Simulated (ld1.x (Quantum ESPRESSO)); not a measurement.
## Pseudopotential generation for Am: PAW, BLYP, non-relativistic.

ld1.x (Quantum ESPRESSO) 7.5 input, shortened:

```
&input
   title='Am', zed=95., rel=0, dft='BLYP', iswitch=3,
   config='[Rn] 5f7 6d0 7s1 7p1'
 /
 &inputp
   pseudotype=3, lpaw=.true., tm=.true., lloc=-2, rcloc=2.95,
   nlcc=.true., new_core_ps=.true.,
   which_augfun='BG', rmatch_augfun=0.90
 /
8
6S  1  0   2.00   0.00  2.05  2.40  0.0
7S  2  0   1.00   0.00  2.05  2.40  0.0
6P  2  1   6.00   0.00  3.20  3.65  0.0
7P  3  1   1.00   0.00  3.20  3.65  0.0
6D  3  2   0.00   0.00  3.80  4.60  0.0
6D  3  2   0.00   0.60  3.80  4.60  0.0
5F  4  3   7.00   0.00  1.20  1.30  0.0
5F  4  3   0.00  -0.30  1.20  1.30  0.0
 &test
   configts(1)='5f7 6s2 6p6 6d0 7s1 7p1'
 /
```

**Question.** Estimate the cutoffs (Ry, on a coarse ladder) from which the occupation-weighted sum of valence levels, in a spherical-Bessel basis at the reference potential, stays within 10 and 1 mRy of its value at 400 Ry.

**Answer.** 110 Ry and 180 Ry.

**Question.** Does the potential have ghost states?

**Answer.** No extra level below or beside the all-electron valence levels (s, p, d, f tested).

**Question.** Is the overlap operator S = 1 + Σ q|β⟩⟨β| positive definite (Bessel basis up to 400 Ry)?

**Answer.** Yes: its lowest eigenvalue is 0.09 (p channel).

**Question.** Which valence shell sets the plane-wave cutoff?

**Answer.** 5f: its level needs 110 Ry to come within 1 mRy, against 12 Ry for 7s.

Test run stopped at test 1 of 7 (negative rho).

Cost: the calculation behind this took 2 s of wall time on one thread (processor not recorded).
